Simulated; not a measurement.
Task: The neptunium ion Np+, 92 electrons, occupied as [Rn] 5f4 6d1 7p1 (not the ground configuration). Calculated with a radial shooting solver on a logarithmic mesh with Libxc functionals: Dirac Kohn-Sham, OLYP, spin-unpolarised, spherical densities, finite nucleus; open shells fill j = l - 1/2 first; Fermi nuclear charge, rms radius 5.7436 fm.

Spin-orbit splittings of the eigenvalues, e(l+1/2) - e(l-1/2), with zeta = 2 splitting/(2l+1) and mean radii in bohr:

shell  occ.  splitting (eV)  zeta (eV)  <r> j=l-1/2  <r> j=l+1/2
2p        6            4038       2692      0.04494      0.05530
3p        6               ?          ?       0.1359       0.1545
3d       10           188.5      75.40       0.1331       0.1386
4p        6           244.9      163.3       0.3125       0.3492
4d       10           44.97      17.99       0.3454       0.3563
4f       14           11.85      3.385       0.3444       0.3498
5p        6           58.84      39.23       0.6785       0.7576
5d       10           8.769      3.508       0.8457       0.8738
5f        4          0.9801     0.2800        1.368        1.410
6p        6           9.661      6.441        1.604        1.837
6d        1          0.6618     0.2647        2.777        2.926
7p        1          0.9097     0.6065        4.633        5.305

Estimate the 3p splitting.

Result: 933.2 eV (zeta = 622.1 eV).

Cost: the calculation behind this took 0.32 s (wall time) on one thread (processor not recorded).
